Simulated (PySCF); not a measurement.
Isomers of CH3BN2. Gas-phase values, no solvent. One relaxed conformer stands for each flexible species; it need not be the lowest. Strings in code marks are SMILES.

Computed with r2SCAN-D4/def2-TZVP (PySCF). All candidates: neutral, multiplicity 1. Delta-SCF ions had no search for a lower state. Excitations are Tamm–Dancoff values on a coarser integration grid. The basis has no diffuse functions, so Rydberg states are missing or too high.

```json
{
 "brightest of the four lowest singlets (TDA)": "6.94 eV",
 "HOMO": "-8.12 eV",
 "vertical ionisation energy (Delta-SCF)": "11.29 eV"
}
```

Problem. Which member has these values?
A. `BN=C=N`
B. `[H]/N=B/N=C`
C. `N#CBN`
D. `[H]/N=C\B=N`

Solution. C, `N#CBN`. The others give `[H]/N=C\B=N`: 5.65 eV, -6.77 eV, 10.13 eV; `BN=C=N`: 6.13 eV, -6.95 eV, 10.02 eV; `[H]/N=B/N=C`: 6.97 eV, -6.28 eV, 9.37 eV
